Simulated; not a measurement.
A set of 12 reactions (ligand exchange), with CCSD(T)/CBS values in kJ/mol:

```json
{"reaction": "`N=C[SiH2][GaH2]` + `B[AsH]N` → `B[As](N)[GaH2]` + `N=C[SiH3]`", "ΔE": "-15.2"}
{"reaction": "`C[Si](O)(O)[SiH3]` + `OC(O)=[Se]` → `OC(=[Se])O[SiH3]` + `C[SiH](O)O`", "ΔE": "-95.5"}
{"reaction": "`C[S][Ga]([OH])[F]` + H₂S → `[OH][Ga]([F])[SH]` + CH₃SH", "ΔE": "-1.8"}
{"reaction": "`SB[SiH2][SbH2]` + CH₃SH → `CSBS` + `[SiH3][SbH2]`", "ΔE": "-79.5"}
{"reaction": "`B[NH][AlH][SeH]` + CH₃OH → `BOC` + `[NH2][AlH][SeH]`", "ΔE": "-21.3"}
{"reaction": "`C[O][InH][NH2]` + HCl → `[NH2][InH][Cl]` + CH₃OH", "ΔE": "-96.5"}
{"reaction": "`CB([SiH3])Br` + CH₃NH₂ → `CNB(C)[SiH3]` + HBr", "ΔE": "-52.9"}
{"reaction": "`C[O][InH][NH2]` + NH₃ → `[NH2][InH][NH2]` + CH₃OH", "ΔE": "20.4"}
{"reaction": "`F[Si]1([SiH3])CC1` + NH₃ → `N[Si]1([SiH3])CC1` + H–F", "ΔE": "78.4"}
{"reaction": "`N[SiH2][SiH](N)O` + HBr → `N[SiH](O)Br` + `N[SiH3]`", "ΔE": "-121.6"}
{"reaction": "`C[S][Ga]([OH])[F]` + `CNC` → `C[N](C)[Ga]([OH])[F]` + CH₃SH", "ΔE": "43.9"}
{"reaction": "`BO[SiH](O)S` + HI → `O[SiH](S)I` + `BO`", "ΔE": "9.1"}
```

Calculated with an electronic-structure code (gas phase, PBE0-D4/def2-TZVP geometries, no zero-point term in ΔE). CCSD(T)/CBS is the MP2 limit (def2-TZVPP, def2-QZVPP) plus CCSD(T) − MP2 in def2-TZVPP, frozen cores. This one scheme is used for every species. DFT in def2-TZVPP. Elements past krypton have def2 core potentials. For As, Br, Ga, I, In, Sb, Se outer-core shells are correlated without core-valence functions, which leaves a few kJ/mol of doubt a bond. Scalar relativity is left out up to krypton. One conformer a species, not always the lowest. Close contacts that the SMILES don't draw, and that count in the energies: Ga···N 2.14 Å in `N=C[SiH2][GaH2]`.

Q: Give the mean, mean absolute and largest difference (level minus CCSD(T)/CBS, kJ/mol) for: r2SCAN-D4, PBE0-D4, ωB97X-V, ωB97M-V, B2PLYP, r2SCAN, HF/def2-TZVPP, SCS-MP2/def2-TZVPP, CCSD/def2-TZVPP, CCSD(T)/def2-TZVPP, HF/def2-QZVPP, SCS-MP2/def2-QZVPP, MP2/CBS(def2), CCSD/CBS(def2). (Best estimate.)

A: The calculation gave: 
```csv
level,mean,mean absolute,largest
r2SCAN-D4,1.5,3.8,11.6
PBE0-D4,1.5,6.1,21.1
ωB97X-V,1.3,3.7,7.5
ωB97M-V,-0.6,3.2,-6.2
B2PLYP,-0.8,3.4,7.7
r2SCAN,1.3,3.9,11.2
HF/def2-TZVPP,-2.1,11.3,-26.9
SCS-MP2/def2-TZVPP,-2.4,3.7,-9.7
CCSD/def2-TZVPP,0.5,2.9,12.4
CCSD(T)/def2-TZVPP,0.7,2.4,9.0
HF/def2-QZVPP,-2.2,11.4,-25.9
SCS-MP2/def2-QZVPP,-2.8,3.6,-10.9
MP2/CBS(def2),-4.0,4.6,-10.8
CCSD/CBS(def2),-0.2,1.6,-3.8
```

The largest T1 diagnostic in the set is 0.016, for `C[O][InH][NH2]` (customary mark 0.02).

CCSD(T)/CBS is a level of theory with its own doubt, and the functionals carry their triple-zeta basis error, so these figures describe this set and don't rank the functionals.

Wall-clock times of runs on species here (2 to 15 atoms): PBE0-D4/def2-TZVPP single point (40 runs), 0.15 to 6 s each on 2 to 4 threads, plus one NVIDIA H100 GPU for one of the runs; B97M-V/def2-TZVPP single point (36 runs), 0.45 to 15 s each on 2 to 4 threads; wB97M-V/def2-TZVPP single point (40 runs), 0.55 to 18 s each on 2 to 4 threads, plus one NVIDIA H100 GPU for one of the runs; CCSD(T)/def2-QZVPP single point (12 runs), 0.75 to 87 s each on 2 to 4 threads, plus one NVIDIA H100 GPU for 2 of the runs; PBE0-D4/def2-TZVP relaxation (40 runs), 0.6 s to 2.7 min each on 2 to 4 threads, plus one NVIDIA H100 GPU for one of the runs; PBE0-D4/def2-TZVP vibrational analysis (36 runs), 1.2 s to 4.8 min each on 2 to 4 threads. They ran on various AMD EPYC, Arm Neoverse and Intel Xeon processors (where recorded). Some hosts and some GPUs were shared, so the times are rough. The program was a development build.
